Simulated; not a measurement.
Cu(tn)(CN)2 (C5H10CuN4). Charge 0, multiplicity 2. Geometry PBE-D4/def2-SVP, basis def2-TZVP.

```
run  HOMO (eV)  LUMO (eV)
  A      -5.27      -4.71
  B      -5.08      -4.28
  C      -5.60      -4.28
  D      -5.16      -4.39
  E      -7.06      -3.11
  F      -8.77      -1.04
```

HOMO and LUMO are taken over both spins.

Problem. The runs used BHLYP, LDA (SPW92), PBE, PBE0, r2SCAN, revPBE. Estimate which is which.

Solution. A LDA (SPW92) (0 % exact exchange); B revPBE (0 % exact exchange); C r2SCAN (0 % exact exchange); D PBE (0 % exact exchange); E PBE0 (25 % exact exchange); F BHLYP (50 % exact exchange). Exact exchange lowers occupied and raises empty levels; among semilocal functionals meta-GGAs tend to open the gap a little, and such runs are hard to tell apart. The gap grows from 0.57 eV (LDA (SPW92)) to 7.73 eV (BHLYP).

Time and hardware: 6 timed runs behind this (inputs of 20 atoms) needed 3.9 to 8.5 s of wall time each (median 6.5 s), on one NVIDIA H100 GPU, with 2 threads of AMD EPYC 7R13. The hosts and some GPUs were shared, so the times are rough. The program was a development build.
